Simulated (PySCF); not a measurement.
C3H7B, SMILES C=CBC.

Geometry optimised at B3LYP-D3(BJ)/def2-SVP. This is a generated structure with no PubChem entry under its InChIKey; it may be hypothetical. One conformer was computed; it need not be the lowest.

Two levels are set side by side: PBE/def2-TZVP (PySCF) and HF/def2-TZVP (PySCF). Same geometry, gas phase. Differences are taken from unrounded values.

```csv
quantity,HF
orbital gap (eV),12.30
highest occupied level (eV),-10.41
lowest empty level (eV),1.89
dipole moment (D),0.94
mean polarisability (bohr³),50.2
```

Q: What does PBE give, and how far is it from HF? (Estimate from the structure and the level; the computed values follow.)

A: 
| quantity | PBE | PBE minus HF |
|---|---|---|
| orbital gap (eV) | 4.41 | -7.89 |
| highest occupied level (eV) | -7.16 | 3.25 |
| lowest empty level (eV) | -2.75 | -4.64 |
| dipole moment (D) | 0.99 | 0.05 |
| mean polarisability (bohr³) | 53.7 | 3.5 |

Without exact exchange PBE keeps part of each electron's self-repulsion, which lifts occupied levels and narrows the gap. PBE's more diffuse valence density responds more strongly to a field. Differences between two approximate levels are no errors against the true value.

Rough cost on one machine, each run with all the roots and properties that it gave: HF against PBE about 1/4.
